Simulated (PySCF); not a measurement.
Working out the ionisation energy of At²⁺

At²⁺ [Xe] 4f14 5d10 6s2 6p3 (4S) → At³⁺ [Xe] 4f14 5d10 6s2 6p2 (3P). Computed with PySCF 2.14 in aug-cc-pVTZ-PP with ECP60MDF (6s5p4d2f, 55 functions), with scalar relativity through the core potential. Frozen: 5s2 5p6 5d10. Energies in hartree (1 hartree = 27.21139 eV):

| part | At²⁺ (lower) | At³⁺ (upper) |
| --- | --- | --- |
| UHF | -260.418725 | -259.381196 |
| MP2 opposite-spin | -0.037899 | -0.032362 |
| MP2 same-spin | -0.014431 | -0.006793 |

What does Hartree-Fock give?

(-259.381196) − (-260.418725) = 1.037529 hartree = 28.233 eV.

What do MP2 and SCS-MP2 (6/5 opposite-spin, 1/3 same-spin) give?

The opposite-spin parts differ by 0.151 eV and the same-spin parts by 0.208 eV. MP2: 28.233 + (0.151) + (0.208) = 28.592 eV. SCS-MP2: 28.233 + 1.2 × (0.151) + (0.208)/3 = 28.484 eV.

Reference: 26.58 ± 0.05 eV (semi-empirical (NIST evaluation); NIST Atomic Spectra Database, ionization energies), between the lowest levels; spin-orbit coupling is absent from the calculation.

What remains against the reference includes basis incompleteness, the frozen core and correlation beyond second order.
